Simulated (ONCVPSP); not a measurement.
# hafnium (Hf): ONCV pseudisation with LDA (Perdew-Wang 92), scalar-relativistic reference atom.

```json
{
  "Element": "Hf",
  "Generator": "ONCVPSP 4.0.1",
  "Type": "optimised norm-conserving Vanderbilt (ONCV)",
  "Functional": "LDA (Perdew-Wang 92)",
  "Relativity": "scalar-relativistic",
  "Frozen core": "[Kr] 4d10 4f14",
  "Valence charge": "12",
  "Reference configuration": "5s2 5p6 5d2 6s2",
  "Partial waves": "5s+6s: rc 2.00 bohr, ncon 5, nbas 10, qcut 6.3 1/bohr, 2 projectors; 5p: rc 2.15 bohr, ncon 4, nbas 7, qcut 5.9 1/bohr, 2 projectors, debl 2.5 Ha; 5d: rc 2.85 bohr, ncon 4, nbas 9, qcut 5.5 1/bohr, 3 projectors, debl 0.9 Ha",
  "Local potential": "polynomial inside 1.45 bohr (lpopt 5, dvloc0 3 Ha)",
  "Core correction": "Teter function, fcfact 6, rcfact 1.4"
}
```

Results:

```
Cutoffs needed             : 14 Ha and 17 Ha (the cutoffs (Ha) at which the residual kinetic energy of the hardest occupied pseudo-wave falls to 1 and 0.1 mHa per electron)
Ghost test                 : no bound ghost flagged; GHOST(+) flagged for s at 239.7 eV
Configuration tests        : 1 of 4 tests not solved or not reliable
rms error of d²Exc/dni dnj : 7.96 mHa without and 0.39 mHa with the model core
```

Generation and tests took about 5.7 s on one core of a shared server CPU.
